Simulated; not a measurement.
Isolated molecules relaxed with PBE0-D4/def2-TZVP; ΔE leaves out vibrations. CCSD(T)/CBS is the MP2 limit (def2-TZVPP, def2-QZVPP) plus CCSD(T) − MP2 in def2-TZVPP, frozen cores. This one scheme is used for every species. DFT in def2-TZVPP. B3LYP here is the variant with VWN-RPA as its local correlation; programs differ in this. For Ga outer-core shells are correlated without core-valence functions, which leaves a few kJ/mol of doubt a bond. Scalar relativity is left out up to krypton. Each species was taken in one conformer, which may not be the lowest. Close contacts that the SMILES don't draw, and that count in the energies: S···Ga 2.84 Å in `[CH3][GaH][SiH2]S`.

`[CH3][GaH][SiH2]S` + H₂ → `[CH3][GaH][SiH3]` + H₂S  (hydrogenolysis of the Si–S bond)

```tsv
level	ΔE (kJ/mol)	difference from CCSD(T)/CBS
PBE-D4	44.5	9.8
r2SCAN-D4	42.9	8.2
PBE0-D4	37.4	2.7
B3LYP-D4	31.1	-3.6
ωB97X-V	26.2	-8.5
ωB97M-V	32.1	-2.6
B2PLYP	25.2	-9.5
PBE	35.7	1.0
r2SCAN	40.8	6.1
PBE0	29.8	-4.9
B3LYP	16.8	-17.9
HF/def2-TZVPP	-8.2	-42.9
MP2/def2-TZVPP	40.9	6.2
SCS-MP2/def2-TZVPP	29.1	-5.6
CCSD/def2-TZVPP	20.1	-14.6
CCSD(T)/def2-TZVPP	29.0	-5.7
HF/def2-QZVPP	-9.3	-44.0
MP2/def2-QZVPP	43.8	9.1
SCS-MP2/def2-QZVPP	31.7	-3.0
HF/CBS(def2)	-9.5	-44.2
MP2/CBS(def2)	46.7	12.0
CCSD/CBS(def2)	25.8	-8.9
CCSD(T)/CBS	34.7	0
```

Largest T1 diagnostic among the species: 0.013.

From PBE to PBE0 (25 % exact exchange), in def2-TZVPP and without D4, ΔE moves by −5.9 kJ/mol. In def2-TZVPP, CCSD(T) changes the Hartree–Fock value by +37.2 kJ/mol (the triples alone add +8.9 kJ/mol) and MP2 changes it by +49.1 kJ/mol. The D4 term adds +14.3 kJ/mol with B3LYP and +7.6 kJ/mol with PBE0; it sums over pairs of atoms, weighted by their polarisabilities, and B3LYP, whose exchange is more repulsive, gets the larger term.

CCSD(T)/CBS has its own doubt, a few kJ/mol and more with outer-core shells, so smaller differences from it don't rank the levels.

Wall times of runs on species here (2 to 11 atoms): B97M-V/def2-TZVPP single point (3 runs), 0.15 to 13 s each on 2 threads; PBE0-D4/def2-TZVPP single point (4 runs), 0.05 to 4.9 s each on 2 to 4 threads; r2SCAN-D4/def2-TZVPP single point (4 runs), 0.2 to 7 s each on 2 to 4 threads; wB97X-V/def2-TZVPP single point (4 runs), 0.15 to 12 s each on 2 to 4 threads; PBE0-D4/def2-TZVP relaxation (4 runs), 0.15 to 48 s each on 2 to 4 threads; CCSD(T)/def2-TZVPP single point (4 runs), 0.1 s to 2.3 min each on 2 to 4 threads. The processor was Arm Neoverse V2 (where recorded). Some hosts were shared with other jobs. The program was a development build.
